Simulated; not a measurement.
Reactions of CF3NOSi (`O=C=N[Si](F)(F)F`).

Computed with an electronic-structure code on PBE0-D4/def2-TZVP structures; ΔE is electronic, products minus reactants. CCSD(T)/CBS is the MP2 limit (def2-TZVPP, def2-QZVPP) plus CCSD(T) − MP2 in def2-TZVPP, frozen cores. This one scheme is used for every species. For Ga outer-core shells are correlated without core-valence functions, which leaves a few kJ/mol of doubt a bond. Scalar relativity is left out up to krypton. One conformer a species, not always the lowest.

```tsv
reaction	CCSD/CBS(def2) (kJ/mol)	MP2/CBS(def2) (kJ/mol)	CCSD(T)/CBS(def2) (kJ/mol)
`O=C=N[Si](F)(F)F` + `C=CS` → `C=CS[Si](F)(F)F` + `N=C=O`	50	44	45
`O=C=N[Si](F)(F)F` + `F[SiH2]F` → `F[SiH](F)[Si](F)(F)F` + `N=C=O`	136	140	132
`O=C=N[Si](F)(F)F` + CH₃SH → `CS[Si](F)(F)F` + `N=C=O`	46	39	41
`O=C=N[Si](F)(F)F` + `O[SiH](O)[SiH2]Cl` → `O[SiH](O)[Si](F)(F)F` + `O=C=N[SiH2]Cl`	15	11	14
`O=C=N[Si](F)(F)F` + `[OH][GaH][SiH2]F` → `[OH][GaH][Si](F)(F)F` + `O=C=N[SiH2]F`	-1	-5	-2
`O=C=N[Si](F)(F)F` + `[Cl][GaH][Cl]` → `F[SiH](F)F` + `O=C=[N][Ga]([Cl])[Cl]`	29	24	27
`O=C=N[Si](F)(F)F` + `[AlH2][SH]` → `F[Si](F)(F)S` + `O=C=[N][AlH2]`	17	14	16
`O=C=N[Si](F)(F)F` + `[SiH3]O[Si](Cl)(Cl)Cl` → `F[Si](F)(F)O[Si](Cl)(Cl)Cl` + `O=C=N[SiH3]`	-8	-7	-7
```

Largest T1 diagnostic: 0.018, for `N=C=O`.

Wall-clock times of runs on species here: PBE0-D4/def2-TZVP vibrational analysis (19 runs), 4.1 s to 5.5 min each. They ran on 2 to 4 threads of various AMD EPYC, Arm Neoverse and Intel Xeon processors (where recorded), plus one NVIDIA H100 GPU for one of the runs. Some shared hosts and GPUs; development build.
